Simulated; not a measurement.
Family: M@Si12 hexagonal prisms. All species are isolated molecules in the gas phase. Each species was relaxed from one start; no search for lower structures was made at this level. Multiplicities of some members were assumed. In the def2 sets, heavy atoms carry core potentials.

The charge on the central atom (Mulliken) from two functionals at the same geometries (r2SCAN-D4/def2-SVP), both: PBE-D3(BJ)/def2-TZVP and B3LYP-D3(BJ)/def2-TZVP. B3LYP has the VWN-RPA correlation part, as in Gaussian.

```
species           PBE-D3(BJ)/def2-TZVP (e)  B3LYP-D3(BJ)/def2-TZVP (e)
----------------  ------------------------  --------------------------
M = W                                 0.88                        1.24
M = Ru (Ru@Si12)                     -0.17                       -0.21
M = Os (Os@Si12)                      1.14                        1.32
M = V                                 0.42                        0.75
M = Nb (Nb@Si12)                      0.05                        0.27
M = Ta (Ta@Si12)                      0.85                        1.19
```

Over these rows, drawn at random from the members with no instability flagged (it was tested for open shells, ions and some series alone), PBE minus B3LYP-D3(BJ): mean -0.23 e, from -0.36 e to +0.04 e.
